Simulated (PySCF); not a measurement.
Molfile (atoms numbered from 1):
```
C2H12Si3
     RDKit          3D

 17 16  0  0  0  0  0  0  0  0999 V2000
   -2.4381   -0.0782    0.3372 Si  0  0  0  0  0  4  0  0  0  0  0  0
   -0.6296   -0.5569    0.6794 C   0  0  0  0  0  0  0  0  0  0  0  0
    0.3817   -0.1503   -0.4034 C   0  0  0  0  0  0  0  0  0  0  0  0
    0.7200    1.7226   -0.4420 Si  0  0  0  0  0  4  0  0  0  0  0  0
    1.9916   -1.1543   -0.2020 Si  0  0  0  0  0  4  0  0  0  0  0  0
   -3.2827   -0.7265    1.3448 H   0  0  0  0  0  0  0  0  0  0  0  0
   -2.6349    1.3698    0.4080 H   0  0  0  0  0  0  0  0  0  0  0  0
   -2.8154   -0.5589   -0.9953 H   0  0  0  0  0  0  0  0  0  0  0  0
   -0.3138   -0.1418    1.6397 H   0  0  0  0  0  0  0  0  0  0  0  0
   -0.6030   -1.6449    0.8060 H   0  0  0  0  0  0  0  0  0  0  0  0
   -0.0368   -0.4234   -1.3792 H   0  0  0  0  0  0  0  0  0  0  0  0
    1.2115    2.1558    0.8692 H   0  0  0  0  0  0  0  0  0  0  0  0
   -0.4933    2.4743   -0.7739 H   0  0  0  0  0  0  0  0  0  0  0  0
    1.7324    2.0060   -1.4617 H   0  0  0  0  0  0  0  0  0  0  0  0
    2.9322   -0.8324   -1.2758 H   0  0  0  0  0  0  0  0  0  0  0  0
    2.6017   -0.8635    1.0972 H   0  0  0  0  0  0  0  0  0  0  0  0
    1.6697   -2.5852   -0.2582 H   0  0  0  0  0  0  0  0  0  0  0  0
  1  2  1  0
  2  3  1  0
  3  4  1  0
  3  5  1  0
  1  6  1  0
  1  7  1  0
  1  8  1  0
  2  9  1  0
  2 10  1  0
  3 11  1  0
  4 12  1  0
  4 13  1  0
  4 14  1  0
  5 15  1  0
  5 16  1  0
  5 17  1  0
M  END
```

Single conformer, non-relativistic, rapidly exchanging positions averaged, isolated molecule. Geometry: GFN2-xTB; shielding tensors at PBE0/pcSseg-1 (GIAO); PySCF 2.14.

Shifts are taken against calculated references (same method and geometry level): ¹³C (σ = 186.93 ppm), ¹H (σ = 31.72 ppm), ²⁹Si (σ = 349.16 ppm) against TMS.

| atoms | nucleus | count | Hirshfeld charge | δ (ppm) |
| --- | --- | --- | --- | --- |
| H12/H13/H14/H15/H16/H17 | ¹H | 6 | -0.08 | 3.96 |
| C3 | ¹³C | 1 | -0.19 | -0.6 |
| H9/H10 | ¹H | 2 | 0.04 | ? |
| C2 | ¹³C | 1 | -0.15 | 9.9 |
| Si4/Si5 | ²⁹Si | 2 | 0.30 | -64.5 |
| H6/H7/H8 | ¹H | 3 | -0.08 | 3.94 |
| Si1 | ²⁹Si | 1 | 0.31 | -71.2 |
| H11 | ¹H | 1 | 0.04 | ? |

Estimate the values marked ?.

Results:


- H9/H10: 0.99 ppm, hydrogen on an sp3 CH2 bonded to Si
- H11: 0.24 ppm, hydrogen on an sp3 CH bonded to 2 Si; an electropositive neighbour shields it, as in TMS itself

Shifts are as computed. Against solution values, carbons near 30 ppm lie about +3 ppm off and those near 130 ppm about +5 ppm. Of 1211 compounds with measured shifts, 218 miss one by over three times the rms of a fit or turn the order of signals round; such compounds aren't used in these exercises.

Cost: a run of the PBE0/pcSseg-1 NMR shielding calculation behind this (17 atoms in its input) took 20 s of wall time on one thread of Arm Neoverse V1, with a peak memory of 0.76 GiB. The host was shared with other jobs, which can slow a run.
